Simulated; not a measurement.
The numbers below are computed, except where a source is named.
At41+, configuration [Kr] 4d8 (the NIST ground configuration).

Level of theory: scalar-relativistic Kohn-Sham, PBE, spin-unpolarised, spherical densities, point nucleus (a radial shooting solver on a logarithmic mesh with Libxc functionals).

Energy parts (eV):
total: -594022.61
kinetic: 683152.90
electron-nucleus: -1405911.44
Hartree: 137902.30
exchange-correlation: -9166.37

Orbitals (lengths in bohr, moments of r in powers of bohr; r(90%) holds 90 % of the orbital's charge):
orbital,occ.,eigenvalue (eV),<r^2>,r(90%),<r^4>
1s,2,-97755.27,0.0003248,0.0281,2.946e-07
2s,2,-19208.81,0.004905,0.100,0.00004188
2p,6,-16602.28,0.004237,0.0961,0.00003569
3s,2,-6033.742,0.03104,0.241,0.001442
3p,6,-5291.876,0.03230,0.249,0.001619
3d,10,-4582.491,0.02664,0.233,0.001222
4s,2,-2605.657,0.1291,0.480,0.02324
4p,6,-2339.492,0.1417,0.506,0.02836
4d,8,-2061.286,0.1436,0.516,0.03023

The highest occupied level is 4d at -2061.3 eV. The density falls to 0.001 e/bohr^3 at r = 0.99 bohr. For comparison, the ionisation energy in NIST's Atomic Spectra Database is 2071 eV (theoretical). In exact Kohn-Sham theory the highest level is minus the ionisation energy, but local and semilocal functionals leave it too shallow, through self-interaction and a potential that decays too fast; potentials with the right tail come closer. Summed over all electrons, <r^2> = 2.815 bohr^2, which gives a Langevin (diamagnetic) susceptibility term of -2.23 x 10^-6 cm^3/mol.

Beside tabulated values, note that spin-unpolarised runs miss the spin-polarisation part of the exchange energy of open shells, and scalar-relativistic runs lack spin-orbit coupling.

The calculation behind this took 0.13 s (wall time) on one thread (processor not recorded).
